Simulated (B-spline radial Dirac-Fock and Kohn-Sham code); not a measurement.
Calculated with a B-spline atomic structure program, using multi-electron Dirac-Fock with separately optimised hole states, Breit and Lamb-shift corrections added in first order. The model has no electron correlation.

Question: An atom or ion in its tabulated ground configuration has these computed binding energies (the last is its least bound level). Which is it?

```csv
level,binding energy (eV)
1s,34664.4
2p1/2,5207.1
2p3/2,4886.6
3s,1249.3
4p1/2,264.3
4d3/2,163.0
5s,104.2
```

Answer: Xe⁷⁺: Z = 54 with 47 electrons, [Kr] 4d10 5s1. The hydrogen-like estimate √(E/Ry) = 50.5 for the K level lies 3.5 below Z (screening lowers it, relativity raises it); the outermost level, at 104.2 eV, fixes the charge.

Question: An atom or ion in its tabulated ground configuration has these computed binding energies (the last is its least bound level). Which is it?

```
level  binding energy (eV)
    K             159810.1
   L1              39116.4
   L2              38305.9
   L3              31692.7
```

Answer: No⁹²⁺: Z = 102 with 10 electrons, [He] 2s2 2p6. The hydrogen-like estimate √(E/Ry) = 108.4 for the K level lies 6.4 above Z (screening lowers it, relativity raises it); the outermost level, at 31692.7 eV, fixes the charge.

Question: Identify the element and charge state from the binding energies below (tabulated ground configuration; the least bound level is included).

```
level  binding energy (eV)
   N5               1084.4
   N6                686.4
   O1                567.5
   O2                487.5
   O4                283.6
   O5                270.8
 O6,7                139.4
```

Answer: Cf⁹⁺: Z = 98 with 89 electrons, [Xe] 4f14 5d10 5f7 6s2 6p2.
